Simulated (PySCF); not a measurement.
Molecule: SMILES C[Se]/C=C/F, C$_{3}$H$_{5}$FSe.

Bonds (- single, = double, # triple, : aromatic): C1-Se2 1.946 Å, Se2-C3 1.892 Å, C3=C4 1.332 Å, C4-F5 1.328 Å. C1 carries H6, H7, H8; C3 carries H9; C4 carries H10. Stereochemistry as in C[Se]/C=C/F.

Geometry PBE0-D3(BJ)/def2-SVP throughout; GIAO in PySCF, gas phase, one conformer, non-relativistic; equivalent atoms averaged; functional PBE0.

Q: How do the absolute shieldings σ depend on the basis set? (ppm; last column core-seconds on shared hosts with different chips, so compare them loosely)

A: 
```csv
basis set,functions,C4,C3,C1,Se2,F5,H10,H9,H6/H7/H8,core-s
STO-3G,43,110.0,141.7,219.3,2453.3,300.3,26.76,28.06,31.77,3.1
pcSseg-0,71,19.9,74.3,176.9,1809.8,253.4,25.70,27.34,31.32,6.4
6-31G,73,46.3,91.9,184.1,1927.3,266.7,25.36,26.70,30.94,5.8
6-31G*,98,43.7,91.5,177.4,1860.4,279.0,25.06,26.29,30.21,7.5
cc-pVDZ,108,42.3,88.2,179.7,1837.7,276.2,24.49,25.61,29.63,9.1
def2-SVP,113,39.5,86.4,177.8,1797.0,281.7,24.69,25.65,29.73,8.3
pcSseg-1,134,20.2,70.6,166.7,1698.0,262.7,24.26,25.27,29.39,9.9
aug-cc-pVDZ,173,41.8,85.4,176.5,1832.8,288.6,24.17,25.18,29.52,20
def2-TZVP,202,23.8,72.5,168.9,1753.9,272.8,24.41,25.39,29.71,21
cc-pVTZ,233,25.3,74.6,169.9,1774.5,270.2,24.27,25.27,29.50,33
pcSseg-2,277,16.5,65.9,166.0,1696.8,271.5,24.11,25.07,29.40,32
```

Q: Which nucleus moves most, in ppm?

A: Se2 (selenium bonded to 2 C): from 1696.8 ppm with pcSseg-2 to 2453.3 ppm with STO-3G. The smallest spread is 2.38 ppm, at H6/H7/H8. Proton shifts span only some 12 ppm, so a few tenths of a ppm matter as much there as several ppm in carbon.

Q: Taking the largest basis, pcSseg-2 (277 functions), as the yardstick, rank the others by their worst heavy-atom deviation.

A: pcSseg-1 8.8 ppm (134 functions), def2-TZVP 57.2 ppm (202 functions), cc-pVTZ 77.7 ppm (233 functions), def2-SVP 100.3 ppm (113 functions), pcSseg-0 113.0 ppm (71 functions), aug-cc-pVDZ 136.0 ppm (173 functions), cc-pVDZ 140.9 ppm (108 functions), 6-31G* 163.7 ppm (98 functions), 6-31G 230.6 ppm (73 functions), STO-3G 756.5 ppm (43 functions).

Relativistic effects, spin–orbit coupling among them, are left out; they matter for Se and for the light atoms bonded to it.

A small basis that lands close on one nucleus may do so by chance; judge by the trend and by all nuclei.
